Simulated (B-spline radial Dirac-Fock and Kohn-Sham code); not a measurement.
ΔSCF core binding energies without Breit or QED terms, calculated with a radial B-spline solver.

A sound run for Bk⁷⁺, [Rn] 5f4: The ground state converged in 10 iterations, with total energy -32173.04196 Ha, virial ratio 1.79352 and highest orbital energy -109.99 eV. ΔSCF binding energies: K (1s) 132554.8 eV, L3 (2p3/2) 19623.4 eV, M5 (3d5/2) 4257.3 eV.

A second run, with one unsound setting: The ground state converged in 10 iterations, with total energy -26514.09111 Ha, virial ratio 2.08102 and highest orbital energy -116.35 eV. ΔSCF binding energies: K (1s) 74998.5 eV, L3 (2p3/2) 19682.5 eV, M5 (3d5/2) 4388.2 eV.

```
iter   energy (Ha)        error
   1   -26488.66541250  4.58e+00
   2   -26507.64604735  6.88e-01
   3   -26513.63966015  1.86e-01
   4   -26514.04747435  7.42e-02
   5   -26514.08541779  2.42e-02
   6   -26514.09083426  6.85e-03
   7   -26514.09110996  7.07e-04
   8   -26514.09111473  1.12e-04
   9   -26514.09111484  7.07e-06
  10   -26514.09111484  2.44e-07
```

Q: Which fault fits the second run best?
A. tolerance below the noise
B. nuclear radius in wrong units
C. overfilled shell
D. unbound anion

A: B. The input had radius_factor = 100.0: radius_factor inflates the nucleus far beyond its size, which weakens the binding of the inner electrons.
